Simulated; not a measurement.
Species: the protactinium ion Pa66+. Configuration: [Ar] 3d7. All-electron calculation, Dirac Kohn-Sham, PBE, spin-unpolarised, spherical densities, point nucleus; open shells are shared between the two j in proportion to 2j + 1. Program: a radial shooting solver on a logarithmic mesh with Libxc functionals.

Unscreened Slater integrals over Kohn-Sham orbitals (eV). Large and small components are both included.

integral,value
"F0(3d5/2,3d5/2)",182.50
"F2(3d5/2,3d5/2)",94.373
"F4(3d5/2,3d5/2)",61.057
"F0(3d5/2,3d3/2)",185.73
"F2(3d5/2,3d3/2)",95.308
"G2(3d5/2,3d3/2)",92.401
"G4(3d5/2,3d3/2)",59.736
"F0(3d5/2,3p3/2)",168.96
"F2(3d5/2,3p3/2)",80.479
"G1(3d5/2,3p3/2)",83.678
"G3(3d5/2,3p3/2)",56.475
"F0(3d5/2,3p1/2)",179.83
"G3(3d5/2,3p1/2)",64.496
"F0(3d3/2,3d3/2)",189.23
"F2(3d3/2,3d3/2)",96.549
"F0(3d3/2,3p3/2)",171.50
"F2(3d3/2,3p3/2)",80.019
"G1(3d3/2,3p3/2)",81.138
"G3(3d3/2,3p3/2)",54.725
"F0(3d3/2,3p1/2)",182.97
"G1(3d3/2,3p1/2)",99.924
"F0(3p3/2,3p3/2)",161.28
"F2(3p3/2,3p3/2)",79.811
"F0(3p3/2,3p1/2)",169.99
"G2(3p3/2,3p1/2)",78.862
"F0(3p1/2,3p1/2)",181.06

The run behind this took 0.08 s (wall time) on one thread (processor not recorded).
